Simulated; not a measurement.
def2 core potentials replace the inner electrons of Sn.

Z-matrix (Å, degrees):
```
Sn
N 1 2.0300
C 2 1.4349 1 121.22
H 3 1.1024 2 111.15 1 -21.15
H 3 1.1092 4 106.86 2 121.71
H 3 1.1117 4 107.06 5 113.98
C 2 1.4365 3 114.63 4 178.15
H 7 1.1011 2 110.16 3 178.77
H 7 1.1092 8 107.60 2 -121.59
H 7 1.1120 8 107.73 9 -114.63
N 1 2.0369 2 111.43 3 -80.04
C 11 1.4347 1 122.10 2 161.86
H 12 1.1023 11 111.11 1 -23.49
H 12 1.1091 13 106.75 11 121.49
H 12 1.1129 13 107.08 14 113.80
C 11 1.4364 12 114.65 13 177.32
H 16 1.1014 11 110.63 12 -176.56
H 16 1.1088 17 106.98 11 -121.14
H 16 1.1123 17 107.40 18 -114.32
N 1 2.0420 2 101.26 3 166.46
C 20 1.4354 1 120.47 2 143.11
H 21 1.1015 20 110.45 1 -23.74
H 21 1.1089 22 107.14 20 121.20
H 21 1.1126 22 107.49 23 114.25
C 20 1.4360 21 114.75 22 179.35
H 25 1.1021 20 110.69 21 -176.89
H 25 1.1090 26 106.86 20 -121.10
H 25 1.1128 26 107.61 27 -114.06
C 1 2.1535 2 108.91 3 41.92
H 29 1.1013 1 107.33 2 178.92
H 29 1.1017 30 106.58 13 -70.42
C 29 1.5230 30 111.48 31 -122.14
H 32 1.1012 29 111.76 30 -178.85
H 32 1.1012 33 106.99 29 -122.63
H 32 1.1024 33 107.40 34 -114.82
```
Charge 0, spin multiplicity 1.

What total energy, HOMO, HOMO–LUMO gap, dipole moment and LUMO does CAM-B3LYP-D3(BJ)/def2-SVP // PBE0-D3(BJ)/def2-SVP run with an electronic-structure code give?


- total energy = -18955.21 eV
- HOMO = -6.92 eV
- HOMO–LUMO gap = 8.50 eV
- dipole moment = 1.21 D
- LUMO = 1.58 eV
